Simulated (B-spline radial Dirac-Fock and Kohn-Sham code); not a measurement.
Kohn-Sham estimates against Dirac-Fock for the levels of Db⁹⁰⁺

System: the Db⁹⁰⁺ ion, configuration [Ne] 3s2 3p3 (predicted ground configuration).

The density-functional columns are spherical, spin-unpolarised Dirac-Kohn-Sham results without Breit or QED terms: −ε is minus the orbital energy of the initial state and ΔSCF the difference of two total energies. The reference in the last column comes from multi-electron Dirac-Fock with separately optimised hole states, Breit and Lamb-shift corrections added in first order. All numbers are from an atomic code on a B-spline grid, in eV; a selection of levels is shown. The Kohn-Sham columns are given as differences from the reference. For the 1s level of heavy atoms much of the gap between ΔSCF and the reference is the Breit and QED part, -1172.8 eV here; for other levels the error of the functional can be larger.

```tsv
level	LDA −ε − DF	LDA ΔSCF − DF	Dirac-Fock
K	+143.9	+1196.4	170244.5
L1	-210.3	+47.8	40963.0
L3	-169.7	+75.8	32413.1
M1	-66.2	+36.7	16300.0
M2,3	-62.7	+37.7	14587.6
```

Values without a named source are computed, but for edge energies of neutral atoms, which are taken from tables.
